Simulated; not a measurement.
PBE against B3LYP (VWN5) for Ga(Me)2Cl (SMILES [CH3][Ga]([CH3])[Cl]), multiplicity 1. Each level is taken at its own relaxed geometries (where no basis is named, def2-TZVP; DFT functionals carry a dispersion term only where D3 is named).

The structure compared is the lowest at B3LYP (VWN5) among those that both levels reach and that pass the checks made (modes over 15 cm⁻¹, clear bonding, no singlet with degenerate open orbitals and, where defined, T1 under 0.022 for singlets or 0.03 for open shells and <S²> within 0.1 of the pure value). Its geometry at B3LYP (VWN5):

```xyz
10

Ga     0.3982    -0.1710     0.2370
C     -1.1323    -1.4142     0.2660
H     -0.8415    -2.3595    -0.1959
H     -1.9962    -1.0097    -0.2613
H     -1.4105    -1.6246     1.3002
C      0.6545     1.6191    -0.5498
H      1.4823     1.5883    -1.2607
H      0.9217     2.3273     0.2366
H     -0.2416     1.9722    -1.0600
Cl     2.1681    -0.9302     1.2910
```
Charge 0, spin multiplicity 1.

```csv
quantity,PBE,B3LYP (VWN5),PBE − B3LYP (VWN5)
mean Cl–Ga bond (Å),2.193,2.195,-0.002
mean C–Ga bond (Å),1.970,1.972,-0.002
mean C–H bond (Å),1.099,1.091,+0.008
highest mode (cm⁻¹),3078,3124,-45
harmonic zero-point energy (kcal/mol),44.31,45.37,-1.06
```

The ab initio and DFT runs are restricted. Only some starts were tried; other isomers or loose complexes may lie lower. Modes are matched by rank, not by symmetry. 

B3LYP (VWN5) is itself an approximate functional, so these are differences between two approximations. Differences are taken before rounding.
Bonds are judged by distance (1.2 times the sum of covalent radii, 1.32 for bridging hydrogen, 1.5 where pieces are held stiffly; atoms across a flat four-ring of two O, N, S or halogen bridges, and doubly bridged s-block atoms, are not joined).
